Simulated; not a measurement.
Results of a calculation; reference values are marked as such.
Ionisation ladder of nickel, from Ni XXIII to Ni XXVIII. Each ion is in the ground configuration listed by NIST, and IE = E(next ion) - E(this ion), with E = 0 for the bare nucleus. Code: a radial shooting solver on a logarithmic mesh with Libxc functionals. Model: scalar-relativistic Kohn-Sham, PBE, spin-polarised, spherical densities, finite nucleus; open shells are filled with parallel spins first; Fermi nuclear charge, rms radius 3.7757 fm.

| species | configuration | E (hartree) | IE, Delta-SCF (eV) | <r> HOMO (bohr) | IE, NIST (eV) | kind | error (eV) |
|---|---|---|---|---|---|---|---|
| Ni XXIII | [He] 2s2 2p2 | -1098.62689 | 2007.3 | 0.196 | 2008 | semi-emp. | -0.8 |
| Ni XXIV | [He] 2s2 2p1 | -1024.85915 | 2118.8 | 0.194 | 2131 | semi-emp. | -11.7 |
| Ni XXV | [He] 2s2 | -946.99458 | 2293.4 | 0.223 | 2296 | semi-emp. | -2.2 |
| Ni XXVI | [He] 2s1 | -862.71188 | 2402.9 | 0.221 | 2399.3 | theory | +3.7 |
| Ni XXVII | [He] | -774.40605 | 10296.7 | 0.0536 | 10288.9 | theory | +7.8 |
| Ni XXVIII | 1s1 | -396.00930 | 10776.0 | 0.0529 | 10775.4 | theory | +0.6 |

Reference values: NIST Atomic Spectra Database (exp. = measured, semi-emp. = semi-empirical, theory = theoretical value adopted there). Errors are taken from the NIST values before rounding. The ionisation energy per charge of the ion left behind rises most, in proportion, at Ni XXVII ([He]), from 92.420 to 381.36 eV. Against the entries that are not theoretical the mean signed error is -0.2 % and the largest -0.5 %. Open shells are spherical and high-spin; term and fine-structure splittings are not resolved.

Time and hardware: 6 timed runs behind this took 0.03 to 0.07 s of wall time each (median 0.06 s), on one thread (processor not recorded).
